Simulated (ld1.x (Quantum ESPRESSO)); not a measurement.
## La (Z = 57): PAW pseudisation with PBE, scalar-relativistic reference atom.

ld1.x (Quantum ESPRESSO) 7.5 was run on this input:

```
&input
   title='La', zed=57., rel=1, dft='PBE', iswitch=3,
   config='[Xe] 4f0 5d1 6s2 6p0',
   nld=4, rlderiv=4.05, eminld=-5.0, emaxld=5.0, deld=0.02
 /
 &inputp
   pseudotype=3, lpaw=.true., tm=.true., lloc=-1, rcloc=2.70,
   nlcc=.false.,
   which_augfun='BESSEL', rmatch_augfun=0.95,
   file_pseudopw='La.UPF', file_wfcaegen='ae.wfc', file_wfcncgen='nc.wfc', file_beta='beta', file_chi='chi', file_wfcusgen='us.wfc'
 /
8
5S  1  0   2.00   0.00  2.00  2.25  0.0
6S  2  0   2.00   0.00  2.00  2.25  0.0
5P  2  1   6.00   0.00  2.35  2.55  0.0
6P  3  1   0.00   0.00  2.35  2.55  0.0
5D  3  2   1.00   0.00  2.95  3.75  0.0
5D  3  2   0.00   1.55  2.95  3.75  0.0
4F  4  3   0.00   0.00  0.85  0.95  0.0
4F  4  3   0.00   0.05  0.85  0.95  0.0
 &test
   configts(1)='4f0 5s2 5p6 5d1 6s2 6p0'
 /
```

Command:

```bash
ld1.x < La.in > La.out
```

Output (shortened: banner, matrices, multipoles, cross overlaps and the repeated all-electron block are left out):

```
[... start of the log left out ...]
     s(6S/6S) =  1.000000  <r> =   4.4227  <r2> =   22.1303  r(max) =   3.8361
     s(6P/6P) =  1.000000  <r> =   5.9851  <r2> =   41.0268  r(max) =   4.9256

     ------------------------ End of All-electron run ------------------------

     --------------------- Generating PAW atomic setup --------------------

      Generating local potential from pseudized AE potential:
      Matching radius rcloc =   2.7000

      Local pseudo, rcloc= 2.670 Estimated cut-off energy=     3.52 Ry

      Computing core charge for PAW:

       r > 1.14 : true rho core
       r < 1.14 : rho core = a sin(br)/r    a=  14.29  b=   2.38

      Integrated core pseudo-charge :   8.66
      Wfc-us  5S rcutus= 2.241  Estimated cut-off energy=    10.71 Ry
      Wfc-us  6S rcutus= 2.241  Estimated cut-off energy=    20.74 Ry
      Wfc-us  5P rcutus= 2.539  Estimated cut-off energy=    13.02 Ry
      Wfc-us  6P rcutus= 2.539  Estimated cut-off energy=    22.92 Ry
      Wfc-us  5D rcutus= 3.788  Estimated cut-off energy=     8.11 Ry
      Wfc-us  5D rcutus= 3.788  Estimated cut-off energy=     7.90 Ry
      Wfc-us  4F rcutus= 0.958  Estimated cut-off energy=   168.05 Ry
      Wfc-us  4F rcutus= 0.958  Estimated cut-off energy=   169.19 Ry

     Required augmentation: BESSEL   radius:    0.950000
     Suggested rho cutoff for augmentation: 168.50 Ry

 %%%%%%%%%%%%%%%%%%%%%%%%%%%%%%%%%%%%%%%%%%%%%%%%%%%%%%%%%%%%%%%%%%%%%%%%%%%%%%
     Error in routine new_paw_hamiltonian (1):
     negative rho
 %%%%%%%%%%%%%%%%%%%%%%%%%%%%%%%%%%%%%%%%%%%%%%%%%%%%%%%%%%%%%%%%%%%%%%%%%%%%%%

     stopping ...
```

The run stopped because the spherical valence density built from the smooth waves and the augmentation charge turned negative at some radius.

The run took about 0.69 s on one core of a shared server CPU.
